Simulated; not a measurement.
Calculated with an electronic-structure code (gas phase, PBE0-D4/def2-TZVP geometries, no zero-point term in ΔE). CBS: MP2 limit from def2 TZ/QZ plus the TZ coupled-cluster correction, frozen cores. Functionals use def2-TZVPP. For Ge outer-core shells are correlated without core-valence functions, which leaves a few kJ/mol of doubt a bond. Scalar relativity is left out up to krypton. One conformer a species, not always the lowest.

`[OH][GeH2][SiH](O)Cl` + `C=C[SiH](O)[GeH2][OH]` → `[OH][GeH2][GeH2][OH]` + `C=C[Si@H](O)[Si@@H](O)Cl`  (redistribution)

| level | ΔE (kJ/mol) | difference from CCSD(T)/CBS |
| --- | --- | --- |
| r2SCAN-D4 | 15.3 | -1.3 |
| PBE0-D4 | 13.5 | -3.1 |
| ωB97X-V | 14.4 | -2.2 |
| ωB97M-V | 18.6 | 2.0 |
| r2SCAN | 15.4 | -1.2 |
| CCSD(T)/def2-TZVPP | 13.8 | -2.8 |
| HF/def2-QZVPP | 0.1 | -16.5 |
| MP2/def2-QZVPP | 16.2 | -0.4 |
| HF/CBS(def2) | -0.1 | -16.7 |
| MP2/CBS(def2) | 18.0 | 1.4 |
| CCSD(T)/CBS | 16.6 | 0 |

Largest T1 diagnostic among the species: 0.012.

In def2-TZVPP, CCSD(T) changes the Hartree–Fock value by +11.8 kJ/mol (the triples alone add +1.9 kJ/mol) and MP2 changes it by +13.3 kJ/mol.

CCSD(T)/CBS has its own doubt, a few kJ/mol and more with outer-core shells, so smaller differences from it don't rank the levels.

Wall times of runs on species here (10 to 14 atoms): PBE0-D4/def2-TZVPP single point (4 runs), 1.9 to 3.2 s each on 2 to 4 threads, plus one NVIDIA H100 GPU for 2 of the runs; PBE0-D4/def2-TZVP vibrational analysis (2 runs), 2.1 to 2.5 min each on 4 threads. They ran on AMD EPYC 7B13 or AMD EPYC 7R13 (where recorded). Some hosts and some GPUs were shared with other jobs. The program was a development build.
